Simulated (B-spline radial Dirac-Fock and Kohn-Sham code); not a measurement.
Lr⁴⁺: non-radiative channels of the N2 vacancy

System: Lr⁴⁺, [Rn] 5f13.

Input of the calculation (task.json; shells as n, l, electrons):

```json
{"items": [{
  "Z": 103,
  "q": 4,
  "cfg": [[1, 0, 2], [2, 0, 2], [2, 1, 6], [3, 0, 2], [3, 1, 6], [3, 2, 10], [4, 0, 2], [4, 1, 6], [4, 2, 10], [4, 3, 14], [5, 0, 2], [5, 1, 6], [5, 2, 10], [5, 3, 13], [6, 0, 2], [6, 1, 6]],
  "A": 266,
  "rrms": 5.9465,
  "do": ["binding", "quiet", "decay"],
  "holes": ["K", "L1", "L2", "L3", "M1", "M2", "M3", "M4", "M5", "N1", "N2", "N3", "N4", "N5", "N6", "N7"]
}]}
```

Run with: `python xray_run.py task.json out`

Level of theory: one-electron (LDA, Dirac) transition rates at Dirac-Fock energies; an atomic code on a B-spline grid. Kinetic energies are configuration averages from the vacuum level; the two-hole energies are estimated from single-hole states.

```
transition  kinetic energy (eV)  width (meV)  share (%)
   N2-N4N6                    –          446        3.5
   N2-N4N7                    –         1830       14.5
   N2-N5N6                    –         1250        9.9
   N2-N4O1                175.6          732        5.8
   N2-N4O2                267.1          620        4.9
   N2-N5O2                344.6          507        4.0
   N2-N4O3                385.9          606        4.8
   N2-N4O5                538.9          399        3.2
   N2-N6O2                    –          438        3.5
   N2-N7O2                    –          658        5.2
```

A dash stands for an energy that rests on an unreliable hole state.

Coster-Kronig rates are the weakest part of this model and often come out 1.5 to 2.5 times too large. Super-Coster-Kronig decay this fast strains the one-particle picture, and such widths tend to come out too large. The listed channels hold 59 % of the non-radiative rate. Summed by principal shells, of 12.6 eV in all: NNO 55.8 %, NNN 32.7 %, NNP 5.8 %, NOO 4.9 %, NOP 0.8 %.
